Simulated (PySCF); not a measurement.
These are TPSSh-D3(BJ)/def2-TZVP // PBE-D3(BJ)/def2-SVP run with PySCF 2.14.0 values and carry that method's errors. Isolated molecules, 0 K electronic values unless said otherwise. One relaxed conformer stands for a flexible species; it need not be the lowest. 

Reference species: [Zr(N(CH3)2)3(Br)] (neutral, multiplicity 1).

| Property | Result |
|---|---|
| coordination number | 7 |
| charge on the central atom (Mulliken) | 1.19 e |

Changed species: [Zr(N(CH3)2)(Br)3] (3 of 4 N(CH3)2 replaced by Br; the reference has 1 of 4 N(CH3)2 replaced by Br).

### Question
What does the change do to the coordination number and charge on the central atom (Mulliken)?

### Answer
the coordination number falls by 2, to 5; the charge on the central atom (Mulliken) increases by 0.07 e, to 1.26 e.
